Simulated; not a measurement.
Cost and result for the atomization energy of CH5BF2Si, SMILES `CB(F)[SiH2]F` (10 atoms, 9 bonds).

```xyz
10

C    -0.5163    0.9062   -1.2005
B     0.5601    0.4232   -0.1894
F     1.7784    0.9611   -0.2166
Si    0.2560   -1.0246    1.2179
F    -1.2579   -1.5626    1.1116
H    -0.1822    1.7276   -1.8376
H    -0.8203    0.0648   -1.8358
H    -1.4303    1.2022   -0.6735
H     1.1607   -2.1907    1.0240
H     0.4519   -0.5072    2.5999
```

Charge 0, multiplicity 1. All single points use the PBE0-D4/def2-TZVP geometry. It is one conformer, not always the lowest. Program: an electronic-structure code. All runs use 4 threads of an Intel Xeon Platinum 8488C on a shared host. Times are those of one run each, without the atoms' runs, and a repeat can differ threefold. Electronic energies, without spin–orbit coupling; frozen cores. CCSD(T)/CBS adds CCSD(T) − MP2 in def2-TZVPP to the MP2 limit, and its time is that of the two runs behind it. T1 = 0.013. B3LYP takes the VWN-RPA correlation (the form of Gaussian; ORCA's B3LYP/G).

CCSD(T)/CBS is a level of theory with its own doubt, some kJ/mol a heavy atom from the limit and from the frozen cores, so smaller differences don't rank the functionals.

| level | functions | wall time |
| --- | --- | --- |
| PBE-D4/def2-TZVPP (with forces) | 236 | 1.4 s |
| PBE0-D4/def2-TZVPP | 236 | 1.8 s |
| r2SCAN-D4/def2-TZVPP (with forces) | 236 | 2.3 s |
| B3LYP-D4/def2-TZVPP (with forces) | 236 | 2.7 s |
| B2PLYP/def2-TZVPP | 236 | 3.2 s |
| ωB97X-V/def2-TZVPP | 236 | 4.2 s |
| ωB97M-V/def2-TZVPP (with forces) | 236 | 6 s |
| MP2/def2-QZVPP | 448 | 14 s |
| CCSD(T)/def2-TZVPP | 236 | 70 s |
| CCSD(T)/CBS(def2) | – | 84 s |

Q: What atomization energy does each give, and how far from CCSD(T)/CBS? (An estimate is asked.)

A: the program gave:
```
                             level  atomization (kcal/mol)  difference from CCSD(T)/CBS  per bond
   PBE-D4/def2-TZVPP (with forces)                   924.3                         11.8       1.3
                PBE0-D4/def2-TZVPP                   910.6                         -1.9      -0.2
r2SCAN-D4/def2-TZVPP (with forces)                   917.1                          4.6       0.5
 B3LYP-D4/def2-TZVPP (with forces)                   912.5                          0.0       0.0
                 B2PLYP/def2-TZVPP                   905.4                         -7.1      -0.8
                ωB97X-V/def2-TZVPP                   916.0                          3.5       0.4
  ωB97M-V/def2-TZVPP (with forces)                   915.2                          2.7       0.3
                    MP2/def2-QZVPP                   921.7                          9.2       1.0
                CCSD(T)/def2-TZVPP                   890.9                        -21.6      -2.4
                 CCSD(T)/CBS(def2)                   912.5                          0.0       0.0
```

In def2-TZVPP, CCSD(T) changes the Hartree–Fock value by +187.8 kcal/mol (the triples alone add +10.5 kcal/mol) and MP2 changes it by +205.7 kcal/mol; breaking electron pairs costs correlation energy, which Hartree–Fock lacks. The D4 term adds +6.4 kcal/mol with B3LYP and +3.4 kcal/mol with PBE0; it sums over pairs of atoms, weighted by their polarisabilities, and B3LYP, whose exchange is more repulsive, gets the larger term. From PBE to PBE0 (25 % exact exchange), in def2-TZVPP and without D4, the atomization energy moves by −13.1 kcal/mol: exact exchange takes away binding that semilocal exchange gives to molecules.
